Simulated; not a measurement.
## Ligand exchange: C3H5Br + C2H7NSi → C3H7N + C2H5BrSi

Species: C3H5Br (allyl bromide) `C=CCBr`, singlet; C2H7NSi `C=C[SiH2]N`, singlet; C3H7N (allylamine) `C=CCN`, singlet; C2H5BrSi `C=C[SiH2]Br`, singlet. The partners trade Br for NH2: C–Br and Si–NH2 bonds give way to C–NH2 and Si–Br.

Shapes, held fixed at every level: PBE0-D4/def2-TZVP. Flexible molecules stand in one conformer, not always the lowest. Programs: an electronic-structure code. The zero-point and thermal change to 298 K, harmonic and unscaled (PBE0-D4/def2-TZVP), is +4.8 kJ/mol.

**Question.** Estimate ΔH(298 K) of this reaction.

**Answer.** The highest level, CCSD(T)/def2-TZVPP, gives ΔH(298 K) = -11.8 kJ/mol; the levels span -19.8 to -9.4. The column of differences is taken from that level and isn't an error. No measured value is set beside it here. Relativity is left out for Br. Outer-core shells of Br are correlated, in sets that cover them unevenly. Core time is wall time times threads, on shared x86 and Arm servers, and rough.

| level | kind | ΔH(298 K) (kJ/mol) | less CCSD(T)/def2-TZVPP | core time (sum over the molecules) |
| --- | --- | --- | --- | --- |
| HF/def2-TZVPP | Hartree–Fock | -19.8 | -8.0 | – |
| PBE-D4/def2-TZVPP | GGA | -14.0 | -2.2 | 35 s |
| r2SCAN-D4/def2-TZVPP | meta-GGA | -12.3 | -0.5 | 64 s |
| B3LYP-D4/def2-TZVPP | global hybrid | -9.4 | +2.4 | 65 s |
| BHLYP-D4/def2-TZVPP | global hybrid | -13.7 | -1.9 | 43 s |
| PBE0-D4/def2-TZVPP | global hybrid | -17.6 | -5.8 | 41 s |
| CCSD(T)/def2-TZVPP | coupled cluster or CI | -11.8 | 0.0 | 24 min |

Run times: 28 timed runs behind this (inputs of 9 to 11 atoms) took 1.4 s to 5.3 min of wall time each (median 3.2 s), on 2 to 4 threads of Intel Xeon Platinum 8488C or Intel Xeon at 2.6 GHz (where recorded). Among them: PBE-D4/def2-TZVPP single point (4 runs), 1.4 to 6 s each; PBE0-D4/def2-TZVP vibrational analysis (4 runs), 70 s to 5.3 min each. The times give a sense of scale, and aren't a controlled comparison. Some hosts were shared, and the program was a development build.
